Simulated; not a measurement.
Reactions of C4H9F3OSn (`CC(C)(C)[O][Sn]([F])([F])[F]`).

Computed with an electronic-structure code on PBE0-D4/def2-TZVP structures; ΔE is electronic, products minus reactants. CBS: MP2 limit from def2 TZ/QZ plus the TZ coupled-cluster correction, frozen cores. This one scheme is used for every species, atoms too. For atomizations the MP2-based limit and the directly extrapolated one differ by several kJ/mol either way, and by 10 to 25 for some Ge, Se and Sn compounds, so smaller differences from it don't rank the levels. Functionals use def2-TZVPP. No spin–orbit coupling; open shells (•) take unrestricted orbitals. Spin–orbit coupling would lower the free atoms: a little for C, F, O; strongly for Sn. Elements past krypton have def2 core potentials. Bonds to Hf, Se, Sn, Ta are less sure, by a few kJ/mol each and by 10 to 20 or more in all where they break to atoms, as the def2 sets lack core-valence functions. Scalar relativity is left out up to krypton. One conformer a species, not always the lowest.

```csv
reaction,CCSD(T)/CBS(def2) (kJ/mol)
`CC(C)(C)[O][Sn]([F])([F])[F]` + H₂O → `[OH][Sn]([F])([F])[F]` + tert-butanol,?
`CC(C)(C)[O][Sn]([F])([F])[F]` + H₂Se → `[F][Sn]([F])([F])[SeH]` + tert-butanol,-55
`CC(C)(C)[O][Sn]([F])([F])[F]` + `[NH]=[Ta]([F])([F])[F]` → `CC(C)(C)[N]=[Ta]([F])([F])[F]` + `[OH][Sn]([F])([F])[F]`,?
`CC(C)(C)[O][Sn]([F])([F])[F]` → `[OH][Sn]([F])([F])[F]` + isobutene,81
`CC(C)(C)[O][Sn]([F])([F])[F]` → 4 C• + 3 F• + 9 H• + O• + Sn•,7049
`CC(C)(C)[O][Sn]([F])([F])[F]` + `N=C=O` → `O=C=[N][Sn]([F])([F])[F]` + tert-butanol,-2
`CC(C)(C)[O][Sn]([F])([F])[F]` + CH₃NH₂ → `C[NH][Sn]([F])([F])[F]` + tert-butanol,19
`CC(C)(C)[O][Sn]([F])([F])[F]` + `[NH2][Hf]([F])([F])[F]` → `CC(C)(C)[NH][Hf]([F])([F])[F]` + `[OH][Sn]([F])([F])[F]`,-4
`CC(C)(C)[O][Sn]([F])([F])[F]` + silanol → `[F][Sn]([F])([F])[O][SiH3]` + tert-butanol,-2
`CC(C)(C)[O][Sn]([F])([F])[F]` + NH₃ → `[NH2][Sn]([F])([F])[F]` + tert-butanol,?
```

Task: Fill in the missing values. (An estimate is asked.)

Result: The calculation gave: `CC(C)(C)[O][Sn]([F])([F])[F]` + H₂O → `[OH][Sn]([F])([F])[F]` + tert-butanol: +15.6 kJ/mol; `CC(C)(C)[O][Sn]([F])([F])[F]` + `[NH]=[Ta]([F])([F])[F]` → `CC(C)(C)[N]=[Ta]([F])([F])[F]` + `[OH][Sn]([F])([F])[F]`: -24.5 kJ/mol; `CC(C)(C)[O][Sn]([F])([F])[F]` + NH₃ → `[NH2][Sn]([F])([F])[F]` + tert-butanol: +21.0 kJ/mol.

Largest T1 diagnostic: 0.019, for `[NH]=[Ta]([F])([F])[F]`.

Wall times of runs on species here (3 to 19 atoms): PBE0-D4/def2-TZVPP single point (19 runs), 0.2 to 12 s each on 2 to 8 threads, plus one NVIDIA H100 GPU for 3 of the runs; PBE0-D4/def2-TZVP relaxation (19 runs), 0.8 to 53 s each on 2 to 8 threads, plus one NVIDIA H100 GPU for 3 of the runs; PBE0-D4/def2-TZVP vibrational analysis (15 runs), 0.8 s to 3.1 min each on 2 to 8 threads; CCSD(T)/def2-TZVPP single point (19 runs), 0.3 s to 17 min each on 2 to 8 threads, plus one NVIDIA H100 GPU for 3 of the runs. They ran on various AMD EPYC and Arm Neoverse processors (where recorded). Some hosts and some GPUs were shared, and the program was a development build.
